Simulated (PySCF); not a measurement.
Substituent effects on heavy-element NMR

GIAO PBE0/pcSseg-1 with x2c-TZVPall-2c (s decontracted) on the heavy atoms, X2C, PBE0-D3(BJ)/def2-SVP geometries, gas phase, PySCF. M is the heaviest atom of each compound, L the lightest kind of atom bonded to it; the spin change is spin–orbit less spin-free X2C; one conformer each, equivalent atoms averaged; a dash stands where the basis or a missing run makes a value unusable.

Known, with spin–orbit coupling:
```tsv
compound	M	σ(M), ppm	δ(M), ppm (reference)	L	σ(L), ppm	spin change at L, ppm	size of Vzz(M), au	ρ(M) less the first compound's, bohr⁻³
[OsCp(CO)3]+	Os	8278	-5461 (OsO4)	C	91.7	+1.3	2.74	–
```

Task: Fill in the table for: [OsCp(CO)2(H2O)]+.

Result: 
| compound | M | σ(M), ppm | δ(M), ppm (reference) | L | σ(L), ppm | spin change at L, ppm | size of Vzz(M), au | ρ(M) less the first compound's, bohr⁻³ |
| --- | --- | --- | --- | --- | --- | --- | --- | --- |
| [OsCp(CO)2(H2O)]+ | Os | 5446 | -2622 (OsO4) | C | 94.4 | +1.5 | 4.31 | -10.1 |

Cost: 4 timed runs behind this (inputs of 17 to 18 atoms) took 3.7 to 16 min of wall time each, on one thread of AMD EPYC 7R13. The hosts were shared with other jobs, which can slow a run.
